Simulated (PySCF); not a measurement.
A series of related molecules.

All values: wB97X-D/def2-SVPD (PySCF) at PBE0-D3(BJ)/def2-SVP geometries, gas phase, one conformer each. Core orbitals are frozen in the response; Δα² is half the sum of the squared differences of the principal polarisabilities.

Question: Rank by mean static polarisability, highest first.
A. `FB(F)[C@H]1CO[SiH2]C1`
B. `CC(=O)O[C@@H]1CO[SiH2]C1`
C. `S[C@@H]1CO[SiH2]C1`

Answer: B (13.55 Å³), C (12.15 Å³), A (10.98 Å³).

Question: Rank by polarisability anisotropy Δα, lowest first.
A. `[CH3:1][CH2:2][O:3][C@@H:4]1[CH2:5][O:6][SiH2:7][CH2:8]1` with C1–C2–O3–C4 175°, C2–O3–C4–C5 -168°, O3–C4–C5–O6 -165°, C4–C5–O6–Si7 26°, C5–O6–Si7–C8 -4°, O6–Si7–C8–C4 -18°
B. `[CH3:1][C:2](=[O:3])[O:4][C@@H:5]1[CH2:6][O:7][SiH2:8][CH2:9]1` with C1–C2–O4–C5 178°, C2–O4–C5–C6 -80°, O4–C5–C6–O7 -74°, C5–C6–O7–Si8 -21°, C6–O7–Si8–C9 -2°, O7–Si8–C9–C5 23°
C. `[SH:1][C@@H:2]1[CH2:3][O:4][SiH2:5][CH2:6]1` with H–S1–C2–C3 43°, S1–C2–C3–O4 -78°, C2–C3–O4–Si5 -31°, C3–O4–Si5–C6 7°, O4–Si5–C6–C2 18°
D. `[F:1][B:2]([F:3])[C@H:4]1[CH2:5][O:6][SiH2:7][CH2:8]1` with F1–B2–C4–C5 150°, B2–C4–C5–O6 161°, C4–C5–O6–Si7 -27°, C5–O6–Si7–C8 4°, O6–Si7–C8–C4 18°

Answer: C (2.29 Å³), D (2.92 Å³), B (3.57 Å³), A (4.28 Å³).

Question: Rank by dipole moment, lowest first.
A. `[F:1][B:2]([F:3])[C@H:4]1[CH2:5][O:6][SiH2:7][CH2:8]1` with F1–B2–C4–C5 150°, B2–C4–C5–O6 161°, C4–C5–O6–Si7 -27°, C5–O6–Si7–C8 4°, O6–Si7–C8–C4 18°
B. `[CH3:1][C:2](=[O:3])[O:4][C@@H:5]1[CH2:6][O:7][SiH2:8][CH2:9]1` with C1–C2–O4–C5 178°, C2–O4–C5–C6 -80°, O4–C5–C6–O7 -74°, C5–C6–O7–Si8 -21°, C6–O7–Si8–C9 -2°, O7–Si8–C9–C5 23°
C. `[SH:1][C@@H:2]1[CH2:3][O:4][SiH2:5][CH2:6]1` with H–S1–C2–C3 43°, S1–C2–C3–O4 -78°, C2–C3–O4–Si5 -31°, C3–O4–Si5–C6 7°, O4–Si5–C6–C2 18°

Answer: A (1.01 D), C (1.93 D), B (2.24 D).

All values together:

| SMILES | formula | μ (D) | HOMO (eV) | LUMO (eV) | α (Å³) | Δα (Å³) | electrons | α per electron (Å³) | ΔSCF removal energy (eV) |
| --- | --- | --- | --- | --- | --- | --- | --- | --- | --- |
| FB(F)[C@H]1CO[SiH2]C1 | C3H7BF2OSi | 1.01 | -9.98 | 1.58 | 10.98 | 2.92 | 70 | 0.157 | 10.27 |
| CC(=O)O[C@@H]1CO[SiH2]C1 | C5H10O3Si | 2.24 | -9.90 | 1.89 | 13.55 | 3.57 | 78 | 0.174 | 10.14 |
| S[C@@H]1CO[SiH2]C1 | C3H8OSSi | 1.93 | -8.80 | 1.75 | 12.15 | 2.29 | 64 | 0.190 | 9.22 |
| CCO[C@@H]1CO[SiH2]C1 | C5H12O2Si | 2.32 | -9.44 | 2.00 | 13.65 | 4.28 | 72 | 0.190 | 9.59 |

Conformers: `[F:1][B:2]([F:3])[C@H:4]1[CH2:5][O:6][SiH2:7][CH2:8]1` with F1–B2–C4–C5 150°, B2–C4–C5–O6 161°, C4–C5–O6–Si7 -27°, C5–O6–Si7–C8 4°, O6–Si7–C8–C4 18°; `[CH3:1][C:2](=[O:3])[O:4][C@@H:5]1[CH2:6][O:7][SiH2:8][CH2:9]1` with C1–C2–O4–C5 178°, C2–O4–C5–C6 -80°, O4–C5–C6–O7 -74°, C5–C6–O7–Si8 -21°, C6–O7–Si8–C9 -2°, O7–Si8–C9–C5 23°; `[SH:1][C@@H:2]1[CH2:3][O:4][SiH2:5][CH2:6]1` with H–S1–C2–C3 43°, S1–C2–C3–O4 -78°, C2–C3–O4–Si5 -31°, C3–O4–Si5–C6 7°, O4–Si5–C6–C2 18°; `[CH3:1][CH2:2][O:3][C@@H:4]1[CH2:5][O:6][SiH2:7][CH2:8]1` with C1–C2–O3–C4 175°, C2–O3–C4–C5 -168°, O3–C4–C5–O6 -165°, C4–C5–O6–Si7 26°, C5–O6–Si7–C8 -4°, O6–Si7–C8–C4 -18°.

Run times: 4 timed runs behind this (TDDFT wB97X-D/def2-SVPD; inputs of 14 to 20 atoms) needed 68 s to 17 min of wall time each, on one thread of various Arm Neoverse processors. The hosts were shared, so the times are rough.
